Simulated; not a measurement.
## Two structures, one formula

The two ends of one reaction step of CH11NSi2, closed shell (PBE0-D4/def2-TZVP).

A:

```
atom    x (Å)    y (Å)    z (Å)
 Si1  -1.6315   0.8691  -0.5438
 Si2   1.0921  -1.9456  -0.6573
  H3  -1.6307   0.7565  -2.0241
  H4  -2.2716  -0.3191   0.0805
  H5  -2.4483   2.0605  -0.1598
  H6   2.2256  -0.9931  -0.5453
  N7   0.0122   0.9314  -0.0318
  C8   0.3766   1.0271   1.3673
  H9   0.3155  -1.9872   0.6054
 H10   0.2220  -1.5978  -1.8073
 H11   1.6580  -3.3027  -0.8988
 H12   0.6612   1.4021  -0.6435
 H13   1.4004   0.6762   1.5248
 H14   0.2957   2.0427   1.7754
 H15  -0.2771   0.3800   1.9582
```

B:

```xyz
15
angstrom
Si -1.6622 -0.1868 -1.0277
Si -0.0738 -1.8491 -0.6264
H -1.1883 0.7688 -2.0651
H -2.9434 -0.7680 -1.5285
H -1.9863 0.5651 0.2143
H 1.8836 0.6468 -0.1957
N 0.9545 0.9422 0.0766
C 0.8809 1.1729 1.5106
H 0.3386 -1.8717 0.8025
H -0.6135 -3.2052 -0.9425
H 1.1305 -1.6556 -1.4786
H 0.7535 1.7908 -0.4373
H 1.5706 1.9392 1.8862
H -0.1355 1.4711 1.7751
H 1.0908 0.2395 2.0364
```

Computed with an electronic-structure code (basis: def2-TZVPP); correlated methods freeze the cores. B3LYP uses VWN-RPA correlation.

Q: Which structure is lower at CCSD(T), and by how much? (An estimate is asked for; the value comes from the calculation.)

A: Computed: A, by 35.6 kJ/mol (electronic energy, against the other). By their contacts, A is a complex of CH₇NSi ([CH3][NH][SiH3]) + SiH₄ and B is a complex of Si₂H₆ ([SiH3][SiH3]) + CH₅N ([CH3][NH2]).

All methods give the same order:

| method | E(B) − E(A) (kJ/mol) |
| --- | --- |
| SPW92 | 17.4 |
| PBE-D4 | 15.9 |
| BLYP-D4 | 32.7 |
| r2SCAN-D4 | 28.7 |
| B97M-V | 26.7 |
| PBE0-D4 | 21.2 |
| B3LYP-D4 | 35.5 |
| r2SCAN0-D4 | 30.9 |
| BHLYP-D4 | 41.3 |
| CAM-B3LYP-D4 | 40.3 |
| wB97X-V | 33.2 |
| wB97M-V | 37.4 |
| B2PLYP | 38.6 |
| PBE-QIDH | 31.3 |
| RPA on PBE | 38.7 |
| HF | 52.2 |
| MP2 | 43.2 |
| CCSD | 37.7 |
| CCSD(T) | 35.6 |

No T1 diagnostic of these runs exceeds 0.011.

Labels in which every atom is bracketed show which atoms are joined, not bond orders.

For scale, one of the runs: CCSD(T)/def2-TZVPP, 300 basis functions, launched by `dft run in.yaml --threads 8 --pin off --events-out ev --progress --plain --max-ram 19148MiB`. Time: 2.3 min of wall clock on 8 CPU threads of an Arm Neoverse V1; the host was shared. Peak host memory: 9.8 GiB.
